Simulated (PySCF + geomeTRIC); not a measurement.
A geometry relaxed with B3LYP-D3(BJ)/def2-TZVP (PySCF + geomeTRIC), charge 0, multiplicity 1:

```xyz
4

N      1.6020    -0.0991    -0.2530
C      0.4772     0.1009    -0.0945
O     -0.7721     0.3997     0.0793
H     -1.3083    -0.4010     0.1806
```

Question: Write the SMILES and the bond lengths and angles.

Answer: `N#CO`
Bond lengths (Å): N1–C2 1.153, C2–O3 1.296, O3–H4 0.969. Angles (°): N1–C2–O3 176.7, C2–O3–H4 110.9.
